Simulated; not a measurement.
Start from `N[CH2][GeH]([OH])[F]` and change one atom or group to get `C[O][GeH]([OH])[F]`.

PBE0-D4/def2-TZVP geometries, multiplicity 1. Each molecule was computed in one conformer, which needn't be the lowest.

Scalar relativity is left out up to krypton.

```json
{"property": "HOMO energy (ωB97M-V/def2-TZVPP) / eV", "`N[CH2][GeH]([OH])[F]`": "-9.61"}
{"property": "LUMO energy (ωB97M-V/def2-TZVPP) / eV", "`N[CH2][GeH]([OH])[F]`": "1.97"}
{"property": "LUMO energy (PBE0/def2-TZVPP) / eV", "`N[CH2][GeH]([OH])[F]`": "0.43"}
{"property": "HOMO energy (PBE/def2-TZVPP) / eV", "`N[CH2][GeH]([OH])[F]`": "-5.74"}
{"property": "LUMO energy (PBE/def2-TZVPP) / eV", "`N[CH2][GeH]([OH])[F]`": "-0.43"}
{"property": "HOMO energy (PBE0/def2-TZVPP) / eV", "`N[CH2][GeH]([OH])[F]`": "-7.23"}
```

Problem. What does the change do to each property? (An estimate is asked.)

Solution. Computed: 
```tsv
property	`C[O][GeH]([OH])[F]`	shift
HOMO energy (ωB97M-V/def2-TZVPP) / eV	-10.94	-1.33
LUMO energy (ωB97M-V/def2-TZVPP) / eV	1.96	-0.01
LUMO energy (PBE0/def2-TZVPP) / eV	0.23	-0.20
HOMO energy (PBE/def2-TZVPP) / eV	-6.88	-1.14
LUMO energy (PBE/def2-TZVPP) / eV	-0.79	-0.36
HOMO energy (PBE0/def2-TZVPP) / eV	-8.51	-1.28
```

With PBE0 the HOMO falls by 1.28 eV and the LUMO falls by 0.20 eV, so the gap widens by about 1.08 eV. PBE moves the HOMO by -1.14 eV and ωB97M-V by -1.33 eV.

Positive LUMOs are unbound, so they and the gaps depend on the basis.

Wall-clock times of runs on species here (10 to 11 atoms): PBE0-D4/def2-TZVPP single point (2 runs), 3.4 to 4 s each on 2 to 4 threads; wB97M-V/def2-TZVPP single point (2 runs), 13 to 14 s each on 2 to 4 threads; PBE0-D4/def2-TZVP relaxation (2 runs), 45 to 46 s each on 2 to 4 threads, plus one NVIDIA H100 GPU for one of the runs. They ran on AMD EPYC 7R13 or Arm Neoverse V1. The hosts and some GPUs were shared, so the times are rough. The program was a development build.
